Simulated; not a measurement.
A set of 12 reactions (substitution), with CCSD(T)/CBS values in kJ/mol:

```
                                                                                                               reaction     ΔE
                                                              `B[C](=C)[GaH][CH3]` + CH₃SH → `BC(=C)SC` + `[CH3][GaH2]`   29.9
                      `CC(C)(C)[N]=[Nb]([F])([F])[F]` + `[OH][Ge][F]` → `CC(C)(C)[O][Ge][F]` + `[NH]=[Nb]([F])([F])[F]`   44.0
                                                         `SC[SiH2]I` + `[CH3][AlH][OH]` → `[CH3][AlH][O]CS` + `[SiH3]I`   75.2
`CC1=CC(C)=[O+][Al-]([Cl])([Cl])[O]1` + `[OH][Ga]([F])[F]` → `CC1=CC(C)=[O+][Ga-]([F])([F])[O]1` + `[OH][Al]([Cl])[Cl]`   18.2
      `CC1=CC(C)=[O+][Al-]([OH])([OH])[O]1` + `[CH3][Sn][OH]` → `CC1=CC(C)=[O+][Sn-]([CH3])[O]1` + `[OH][Al]([OH])[OH]`   36.9
                                             `C=[CH][GeH]([Cl])[Cl]` + `[OH][InH2]` → `C=C[O][InH2]` + `[Cl][GeH2][Cl]`   55.6
                                             `CCC1=CCCCC1` + `[OH][In]([Cl])[Cl]` → `C[O][In]([Cl])[Cl]` + `CC1=CCCCC1`   60.0
                                                                      `OCO[SiH2][SiH3]` + H–F → `FCO[SiH2][SiH3]` + H₂O   -6.7
                                                               `F[CH2][AlH][GaH2]` + CH₃OH → `CO[CH2][AlH][GaH2]` + H–F  -44.4
                                                                    `COC(=O)c1ccccc1` + HCl → `O=C(Cl)c1ccccc1` + CH₃OH   57.5
                                                          `C[Si](N)(Cl)Br` + `c1cc[nH]c1` → `Cn1cccc1` + `N[SiH](Cl)Br`   74.4
                                                                               `FC(F)C[SiH3]` + HBr → `FC(F)CBr` + SiH₄   55.3
```

Isolated molecules relaxed with PBE0-D4/def2-TZVP; ΔE leaves out vibrations. CCSD(T)/CBS is the MP2 limit (def2-TZVPP, def2-QZVPP) plus CCSD(T) − MP2 in def2-TZVPP, frozen cores. This one scheme is used for every species. Functionals use def2-TZVPP. B3LYP here is the variant with VWN-RPA as its local correlation; programs differ in this. Elements past krypton have def2 core potentials. For Br, Ga, Ge, I, In, Nb, Sn outer-core shells are correlated without core-valence functions, which leaves a few kJ/mol of doubt a bond. Scalar relativity is left out up to krypton. Each species was taken in one conformer, which may not be the lowest. Close contacts that the SMILES don't draw, and that count in the energies: S···Al 2.56 Å in `[CH3][AlH][O]CS`; Ga···O 2.22 Å in `CO[CH2][AlH][GaH2]`.

Give the mean, mean absolute and largest difference (level minus CCSD(T)/CBS, kJ/mol) for: r2SCAN-D4, PBE0-D4, B3LYP-D4, ωB97M-V, B2PLYP, PBE, r2SCAN, PBE0, B3LYP, HF/def2-TZVPP, CCSD(T)/def2-TZVPP, HF/def2-QZVPP, MP2/def2-QZVPP, CCSD/CBS(def2). (Best estimate.)

The program gave:
```csv
level,mean,mean absolute,largest
r2SCAN-D4,-2.7,6.2,-16.7
PBE0-D4,-1.2,4.7,-13.3
B3LYP-D4,-2.7,6.5,13.9
ωB97M-V,-0.7,4.8,-8.6
B2PLYP,-1.4,5.0,14.5
PBE,-2.9,8.4,20.0
r2SCAN,-2.8,6.6,-16.7
PBE0,-1.1,6.1,16.7
B3LYP,-2.2,9.2,30.1
HF/def2-TZVPP,-1.4,13.8,38.7
CCSD(T)/def2-TZVPP,-1.2,2.4,-6.8
HF/def2-QZVPP,-1.2,14.0,40.2
MP2/def2-QZVPP,1.9,5.4,19.3
CCSD/CBS(def2),1.1,1.6,6.5
```

The largest T1 diagnostic in the set is 0.021, for `[NH]=[Nb]([F])([F])[F]` (customary mark 0.02).

CCSD(T)/CBS is a level of theory with its own doubt, and the functionals carry their triple-zeta basis error, so these figures describe this set and don't rank the functionals.

Wall-clock times of runs on species here (2 to 22 atoms): PBE0-D4/def2-TZVPP single point (46 runs), 0.15 to 9.5 s each on 2 to 4 threads, plus one NVIDIA H100 GPU for 11 of the runs; r2SCAN-D4/def2-TZVPP single point (46 runs), 0.45 to 12 s each on 2 to 4 threads, plus one NVIDIA H100 GPU for 11 of the runs; wB97M-V/def2-TZVPP single point (46 runs), 0.55 to 23 s each on 2 to 4 threads, plus one NVIDIA H100 GPU for 11 of the runs; CCSD(T)/def2-QZVPP single point (11 runs), 0.75 to 87 s each on 2 to 4 threads, plus one NVIDIA H100 GPU for 4 of the runs; PBE0-D4/def2-TZVP relaxation (46 runs), 0.65 s to 3.6 min each on 2 to 4 threads, plus one NVIDIA H100 GPU for 12 of the runs; PBE0-D4/def2-TZVP vibrational analysis (35 runs), 0.8 s to 3.8 min each on 2 to 4 threads, plus one NVIDIA H100 GPU for 4 of the runs. They ran on various AMD EPYC, Arm Neoverse and Intel Xeon processors (where recorded). Some hosts and some GPUs were shared, so the times are rough. The program was a development build.
